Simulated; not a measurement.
Hg3+, 77 electrons, occupied as [Xe] 4f14 5d9.

All-electron calculation, Dirac Kohn-Sham, PW91, spin-unpolarised, spherical densities, finite nucleus; open shells fill j = l - 1/2 first; Fermi nuclear charge, rms radius 5.4648 fm. Program: a radial shooting solver on a logarithmic mesh with Libxc functionals.

Energy parts (eV):
part                       energy
total                  -534889.63
kinetic                 616628.36
electron-nucleus      -1346413.06
Hartree                 205084.79
exchange-correlation    -10189.73

Orbitals (lengths in bohr, moments of r in powers of bohr; r(max) is where P^2 peaks):
| orbital | occ. | eigenvalue (eV) | <r> | r(max) | <r^4> | <1/r> | small-component weight |
|---|---|---|---|---|---|---|---|
| 1s1/2 | 2 | -83037.15 | 0.01659 | 0.01022 | 3.998e-07 | 97.50 | 9.25e-02 |
| 2s1/2 | 2 | -14734.26 | 0.06926 | 0.05937 | 0.00005791 | 24.02 | 2.13e-02 |
| 2p1/2 | 2 | -14143.46 | 0.05692 | 0.04361 | 0.00003429 | 23.98 | 2.14e-02 |
| 2p3/2 | 4 | -12195.37 | 0.06559 | 0.05110 | 0.00005384 | 19.41 | 1.89e-02 |
| 3s1/2 | 2 | -3522.338 | 0.1801 | 0.1670 | 0.002101 | 8.814 | 7.11e-03 |
| 3p1/2 | 2 | -3255.025 | 0.1704 | 0.1558 | 0.001826 | 8.730 | 7.06e-03 |
| 3p3/2 | 4 | -2823.540 | 0.1863 | 0.1709 | 0.002546 | 7.537 | 6.36e-03 |
| 3d3/2 | 4 | -2378.976 | 0.1621 | 0.1330 | 0.001682 | 7.436 | 6.24e-03 |
| 3d5/2 | 6 | -2286.513 | 0.1669 | 0.1372 | 0.001859 | 7.166 | 6.05e-03 |
| 4s1/2 | 2 | -801.1239 | 0.3991 | 0.3762 | 0.04682 | 3.734 | 2.42e-03 |
| 4p1/2 | 2 | -686.2980 | 0.4011 | 0.3742 | 0.04976 | 3.626 | 2.33e-03 |
| 4p3/2 | 4 | -582.0818 | 0.4353 | 0.4052 | 0.06864 | 3.212 | 2.06e-03 |
| 4d3/2 | 4 | -393.9361 | 0.4424 | 0.3976 | 0.08116 | 3.011 | 1.86e-03 |
| 4d5/2 | 6 | -374.5045 | 0.4536 | 0.4071 | 0.08942 | 2.916 | 1.79e-03 |
| 4f5/2 | 6 | -132.3886 | 0.4790 | 0.3642 | 0.1545 | 2.554 | 1.42e-03 |
| 4f7/2 | 8 | -128.1923 | 0.4857 | 0.3688 | 0.1637 | 2.517 | 1.39e-03 |
| 5s1/2 | 2 | -152.0239 | 0.9008 | 0.8283 | 1.197 | 1.526 | 6.25e-04 |
| 5p1/2 | 2 | -114.0046 | 0.9682 | 0.8725 | 1.668 | 1.402 | 5.40e-04 |
| 5p3/2 | 4 | -95.5459 | 1.062 | 0.9510 | 2.424 | 1.252 | 4.57e-04 |
| 5d3/2 | 4 | -43.7261 | 1.361 | 1.128 | 7.725 | 0.9602 | 2.78e-04 |
| 5d5/2 | 5 | -41.6557 | 1.406 | 1.162 | 8.819 | 0.9263 | 2.61e-04 |
| 6s1/2 | 0 | -34.2237 | 2.235 | 2.000 | 45.10 | 0.5743 | 1.10e-04 |
| 6p1/2 | 0 | -25.8988 | 2.590 | 2.299 | 81.78 | 0.4897 | 8.16e-05 |
| 6p3/2 | 0 | -23.6329 | 2.804 | 2.522 | 110.1 | 0.4486 | 7.09e-05 |

The highest occupied level is 5d5/2 at -41.656 eV. For comparison, the ionisation energy in NIST's Atomic Spectra Database is 48.6 eV (measured). In exact Kohn-Sham theory the highest level is minus the ionisation energy, but local and semilocal functionals leave it too shallow, through self-interaction and a potential that decays too fast; potentials with the right tail come closer. Summed over all electrons, <r^2> = 37.57 bohr^2, which gives a Langevin (diamagnetic) susceptibility term of -29.8 x 10^-6 cm^3/mol. The density falls to 0.001 e/bohr^3 at r = 3.25 bohr. The electron density at the nucleus is 2.324e+06 e/bohr^3.

Run on one thread of a shared host, so times are rough (Arm Neoverse V2): 0.16 s of CPU time, 0.16 s wall, 15 iterations on 2259 mesh points.

Beside tabulated values, note that spin-unpolarised runs miss the spin-polarisation part of the exchange energy of open shells.
